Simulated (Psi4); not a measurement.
F₆In₂, singlet, geometry from GFN2-xTB (such geometries of metal compounds can be far from the true shape) (all electrons, no relativity); REVPBE/STO-3G (Psi4).

Here is a job for Psi4.
```
memory 2 GB

molecule mol {
0 1
In    1.740992   -0.014580   -0.010754
In   -1.740992    0.014580    0.010754
F     0.011009    1.318108   -0.004677
F     2.571538    0.704504    1.597160
F     2.539455   -0.747304   -1.628729
F    -0.011009   -1.318108    0.004677
F    -2.551486   -0.693206    1.633841
F    -2.559506    0.736007   -1.602272
}

set {
  basis sto-3g
  reference rks
  scf_type pk
  puream true
  d_convergence 1e-8
  dft_radial_points 99
  dft_spherical_points 590
}

energy('revpbe')
print_variables()
```

Task: Write the output that Psi4 gives for this input, abridged.

Result: 
```
   => Loading Basis Set <=

    Name: STO-3G
    Role: ORBITAL
    Keyword: BASIS

         ---------------------------------------------------------
                                   SCF
               by Justin Turney, Rob Parrish, Andy Simmonett
                          and Daniel G. A. Smith
                              RKS Reference
         ---------------------------------------------------------

  ==> Geometry <==

    Molecular point group: c1
    Full point group: C1

    Geometry (in Angstrom), charge = 0, multiplicity = 1:

       Center              X                  Y                   Z               Mass
    ------------   -----------------  -----------------  -----------------  -----------------
         IN           1.740991944740    -0.014580055260    -0.010754000000   114.903878776000
         IN          -1.740992055260     0.014579944740     0.010754000000   114.903878776000
         F            0.011008944740     1.318107944740    -0.004677000000    18.998403162730
         F            2.571537944740     0.704503944740     1.597160000000    18.998403162730
         F            2.539454944740    -0.747304055260    -1.628729000000    18.998403162730
         F           -0.011009055260    -1.318108055260     0.004677000000    18.998403162730
         F           -2.551486055260    -0.693206055260     1.633841000000    18.998403162730
         F           -2.559506055260     0.736006944740    -1.602272000000    18.998403162730

  Running in c1 symmetry.

  Rotational constants: A =      0.05549  B =      0.01298  C =      0.01212 [cm^-1]
  Rotational constants: A =   1663.58525  B =    389.22695  C =    363.23943 [MHz]
  Nuclear repulsion = 1646.030333718572365

  Charge       = 0
  Multiplicity = 1
  Electrons    = 152
  Nalpha       = 76
  Nbeta        = 76

  ==> Algorithm <==

  SCF Algorithm Type is PK.
  DIIS enabled.
  MOM disabled.
  Fractional occupation disabled.
  Guess Type is SAD.
  Energy threshold   = 1.00e-06
  Density threshold  = 1.00e-08
  Integral threshold = 1.00e-12

  ==> Primary Basis <==

  Basis Set: STO-3G
    Blend: STO-3G
    Number of shells: 40
    Number of basis functions: 84
    Number of Cartesian functions: 88
    Spherical Harmonics?: true
    Max angular momentum: 2

  ==> DFT Potential <==

   => LibXC <=

    Version 7.1.2
    S. Lehtola, C. Steigemann, M. J. T. Oliveira, and M. A. L. Marques,  SoftwareX 7, 1–5 (2018) (10.1016/j.softx.2017.11.002)

   => Composite Functional: REVPBE <=

    revPBE GGA Exchange-Correlation Functional

    Y. Zhang and W. Yang, Phys. Rev. Lett. 80, 890, 1998

    Deriv               =              1
    GGA                 =           TRUE
    Meta                =          FALSE

    Exchange Hybrid     =          FALSE
    MP2 Hybrid          =          FALSE

   => Exchange Functionals <=

    1.0000   XC_GGA_X_PBE_R

   => Correlation Functionals <=

    1.0000     XC_GGA_C_PBE

   => LibXC Density Thresholds  <==

    XC_GGA_C_PBE:  1.00E-12
    XC_GGA_X_PBE_R:  1.00E-15

   => Molecular Quadrature <=

    Radial Scheme          =       TREUTLER
    Pruning Scheme         =           NONE
    Nuclear Scheme         =       TREUTLER

    Blocking Scheme        =         OCTREE
    BS radius alpha        =              1
    Pruning alpha          =              1
    Radial Points          =             99
    Spherical Points       =            590
    Total Points           =         433810
    Total Blocks           =           3147
    Max Points             =            256
    Max Functions          =             63
    Weights Tolerance      =       1.00E-15

  ==> Integral Setup <==

  Using in-core PK algorithm.
   Calculation information:
      Number of atoms:                   8
      Number of AO shells:              40
      Number of primitives:            120
      Number of atomic orbitals:        88
      Number of basis functions:        84

      Integral cutoff                 1.00e-12
      Number of threads:                 1

  Performing in-core PK
  Using 12748470 doubles for integral storage.
  We computed 141941 shell quartets total.
  Whereas there are 336610 unique shell quartets.

  ==> DiskJK: Disk-Based J/K Matrices <==

    J tasked:                  Yes
    K tasked:                   No
    wK tasked:                  No
    Schwarz Cutoff:          1E-12

  Minimum eigenvalue in the overlap matrix is 3.4754144700E-01.
  Reciprocal condition number of the overlap matrix is 1.9266442417E-01.
    Using symmetric orthogonalization.

  ==> Pre-Iterations <==

  SCF Guess: Superposition of Atomic Densities via on-the-fly atomic UHF (no occupation information).

   -------------------------
    Irrep   Nso     Nmo
   -------------------------
     A         84      84
   -------------------------
    Total      84      84
   -------------------------

  ==> Iterations <==

                        Total Energy        Delta E     RMS |[F,P]|

   @RKS iter SAD: -11954.56272768478266   -1.19546e+04   0.00000e+00
   @RKS iter   1: -11958.58418022149999   -4.02145e+00   1.15776e-02 DIIS/ADIIS
   @RKS iter   2: -11956.27896027900351    2.30522e+00   1.85972e-02 DIIS/ADIIS
   @RKS iter   3: -11959.34735394554446   -3.06839e+00   2.59445e-03 DIIS/ADIIS
   @RKS iter   4: -11959.33682217760179    1.05318e-02   3.23855e-03 DIIS/ADIIS
   @RKS iter   5: -11959.38622414855854   -4.94020e-02   1.28926e-03 DIIS/ADIIS
   @RKS iter   6: -11959.39655530978052   -1.03312e-02   1.48739e-04 DIIS/ADIIS
   @RKS iter   7: -11959.39670231891432   -1.47009e-04   1.07503e-05 DIIS
   @RKS iter   8: -11959.39670308245331   -7.63539e-07   8.00773e-07 DIIS
   @RKS iter   9: -11959.39670308701534   -4.56203e-09   8.27352e-08 DIIS
   @RKS iter  10: -11959.39670308701716   -1.81899e-12   7.46494e-08 DIIS
   @RKS iter  11: -11959.39670308704626   -2.91038e-11   3.81399e-09 DIIS
  Energy and wave function converged.

  ==> Post-Iterations <==

   Electrons on quadrature grid:
      Ntotal   =  151.9999902094 ; deviation = -9.791e-06

    Orbital Energies [Eh]
    ---------------------

    Doubly Occupied:

[...]
      76A     -0.066483

    Virtual:

[...]
    Final Occupation by Irrep:
              A
    DOCC [    76 ]
    NA   [    76 ]
    NB   [    76 ]

  @RKS Final Energy: -11959.39670308704626

   => Energetics <=

    Nuclear Repulsion Energy =           1646.0303337185723649
    One-Electron Energy =              -19862.5053978168798494
    Two-Electron Energy =                6633.1223988787287453
    DFT Exchange-Correlation Energy =    -376.0440378674661019
    Empirical Dispersion Energy =           0.0000000000000000
    VV10 Nonlocal Energy =                  0.0000000000000000
    Total Energy =                     -11959.3967030870462622

Computation Completed

Properties will be evaluated at   0.000000,   0.000000,   0.000000 [a0]

Properties computed using the SCF density matrix

 Multipole Moments:

 ------------------------------------------------------------------------------------
     Multipole            Electronic (a.u.)      Nuclear  (a.u.)        Total (a.u.)
 ------------------------------------------------------------------------------------

 L = 1.  Multiply by 2.5417464519 to convert [e a0] to [Debye]
 Dipole X            :         -0.0000016            0.0000011           -0.0000005
 Dipole Y            :         -0.0000016            0.0000011           -0.0000005
 Dipole Z            :         -0.0000018            0.0000000           -0.0000018
 Magnitude           :                                                    0.0000019

 ------------------------------------------------------------------------------------

  Variable Map:
  ----------------------------------------------------------------------------
[...]
  Array Variable Map:
  ----------------------------------------------------------------------------
[...]
[...]
```
